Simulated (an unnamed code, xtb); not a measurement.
Isomers of C4H7BF2Se in order of energy

9 gas-phase structures of C4H7BF2Se, from a drawn sample of its isomers (lower ones may exist). Each was relaxed with GFN2-xTB; where two conformers were screened, the lower at r2SCAN-D4/def2-SVP is listed:

A. `C=CC[Se]CB(F)F`, a singlet
B. `FB(F)[C@@H]1CC[Se]C1`, a singlet
C. `C=C[C@H]([SeH])CB(F)F`, a singlet
D. `C=C[C@H](C[SeH])B(F)F`, a singlet
E. `FB(F)C[C@@H]1CC[Se]1`, a singlet
F. `C/C=C(\C[SeH])B(F)F`, a singlet
G. `C/C=C(/C[SeH])B(F)F`, a singlet
H. `CC1(B(F)F)C[Se]C1`, a singlet
I. `FB(F)[C@@H]1CCC[Se]1`, a singlet

Q: Which do you expect lowest at r2SCAN-D4/def2-SVP, and how would the others follow?

A: Calculated order at r2SCAN-D4/def2-SVP: I (0.0), B (4.0), F (17.2), G (17.6), E (18.2), H (21.6), C (24.1), A (25.3), D (26.5) kcal/mol. Less than 1 kcal/mol parts F and G; G and E, so the order within those pairs means little.

Energies above the lowest of each column, in kcal/mol; the last columns are at B3LYP/def2-SVP geometries and were run for some of them only (a dash: not run or not comparable):

| structure | GFN2-xTB | HF/STO-3G | r2SCAN-D4/def2-SVP | B3LYP/def2-SVP | CCSD(T)/def2-SVP + ΔMP2/def2-TZVPP |
| --- | --- | --- | --- | --- | --- |
| I | 0.0 | 0.1 | 0.0 | 0.0 | 0.0 |
| B | 1.5 | 0.0 | 4.0 | 3.3 | 2.9 |
| F | 19.8 | 45.6 | 17.2 | 12.2 | 16.4 |
| G | 19.7 | 45.4 | 17.6 | 12.9 | – |
| E | 12.8 | 19.8 | 18.2 | 16.2 | – |
| H | 14.0 | 21.3 | 21.6 | – | – |
| C | 26.8 | 53.1 | 24.1 | – | – |
| A | 29.6 | 49.2 | 25.3 | – | – |
| D | 28.4 | 54.0 | 26.5 | – | – |

Every level run on I puts it lowest or level with the lowest. Flexible structures stand in one conformer each, not always the lowest. Frequencies (GFN2-xTB) were run for B, F, I alone. ΔMP2 is the change of the MP2 energy from the smaller to the larger basis.

Over these structures GFN2-xTB departs from r2SCAN-D4/def2-SVP by 3.3 kcal/mol on average once a common shift is removed. The r2SCAN-D4/def2-SVP energy: about 2.4 s on a shared host (unnamed code).

Hardware used for the timed runs behind this: 4 threads of Arm Neoverse V2. The machines were shared with other jobs. The unnamed code was a development build.
